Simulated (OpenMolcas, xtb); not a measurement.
# How methods differ on SiCNCl2 (SMILES N#C[Si](Cl)Cl)

SiCNCl2 has 5 atoms, charge 0, and is taken as a doublet. SMILES: `N#C[Si](Cl)Cl`. The coordinates come from a PBE0-D4/def2-TZVP relaxation.

Quantity: the vertical energy of the quartet above the doublet, in eV. The values are calculated.

```
             level                   kind     program  value (eV)  less CCSD(T)/def2-SVP  CPU time (all runs)
          GFN2-xTB         semi-empirical         xtb        4.77                  -1.56                    –
      UHF/def2-SVP           Hartree–Fock  OpenMolcas        4.98                  -1.35                 24 s
   USVWN5/def2-SVP                    LDA  OpenMolcas        6.05                  -0.28                 96 s
     UPBE/def2-SVP                    GGA  OpenMolcas        5.89                  -0.44                 78 s
 U-r2SCAN/def2-SVP               meta-GGA  OpenMolcas        5.76                  -0.57              1.9 min
   UM06-L/def2-SVP               meta-GGA  OpenMolcas        5.85                  -0.48              1.8 min
   UBHLYP/def2-SVP          global hybrid  OpenMolcas        5.78                  -0.55                 91 s
ROCCSD(T)/def2-SVP  coupled cluster or CI  OpenMolcas        6.33                   0.00              1.8 min
```

Differences are taken from ROCCSD(T)/def2-SVP for orientation; it has basis-set and higher-order errors of its own. The values span 4.77 to 6.33 eV. The xTB rows lack spin polarisation, so open shells miss the exchange term that lowers them. Times are those of the runs behind each value, whatever else they computed, on shared processors of several kinds: orders of magnitude only.

Wall times with 5 atoms in the input: OpenMolcas (14 runs), 9.6 to 75 s each. They ran on one thread of various AMD EPYC, Arm Neoverse and Intel Xeon processors. The times give a sense of scale. The hosts were shared with other jobs.
